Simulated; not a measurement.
`BNBNC` + H₂ → `BNC` + `BN`  (hydrogenolysis of a B–N bond)

Isolated molecules relaxed with PBE0-D4/def2-TZVP; ΔE leaves out vibrations. CCSD(T)/CBS is the MP2 limit (def2-TZVPP, def2-QZVPP) plus CCSD(T) − MP2 in def2-TZVPP, frozen cores. This one scheme is used for every species. DFT in def2-TZVPP. HSE06 is defined as in plane-wave codes. Each species was taken in one conformer, which may not be the lowest.

| species | HSE06 energy (Eh) |
| --- | --- |
| `BNBNC` | -202.02915 |
| H₂ | -1.16797 |
| `BNC` | -121.22559 |
| `BN` | -81.95979 |

Problem. Work out ΔE.

Solution. ΔE = (-121.22559) + (-81.95979) − (-202.02915) − (-1.16797) = 0.01174 Eh = +30.8 kJ/mol. CCSD(T)/CBS gives +39.6 kJ/mol.

Largest T1 diagnostic among the species: 0.013.

In def2-TZVPP, CCSD(T) changes the Hartree–Fock value by +16.2 kJ/mol (the triples alone add +3.8 kJ/mol) and MP2 changes it by +21.1 kJ/mol. Leaving LDA and LC-ωPBE aside and taking each functional with its dispersion term where it has one, the values, not all of them listed here, spread over 11.0 kJ/mol, from B2PLYP to revPBE-D4. LDA lies +13.0 kJ/mol from PBE without D4. The D4 term adds +11.7 kJ/mol with B3LYP and +6.6 kJ/mol with PBE0; it sums over pairs of atoms, weighted by their polarisabilities, and B3LYP, whose exchange is more repulsive, gets the larger term.

B3LYP here is the variant with VWN-RPA as its local correlation; programs differ in this.

Wall times of runs on species here (2 to 13 atoms): revPBE-D4/def2-TZVPP single point (4 runs), 0.1 to 1.2 s each; PBE0-D4/def2-TZVP vibrational analysis (4 runs), 0.15 to 88 s each. They ran on 2 to 4 threads of Arm Neoverse V2 or Intel Xeon 6975P-C (where recorded). Some hosts were shared with other jobs. The program was a development build.
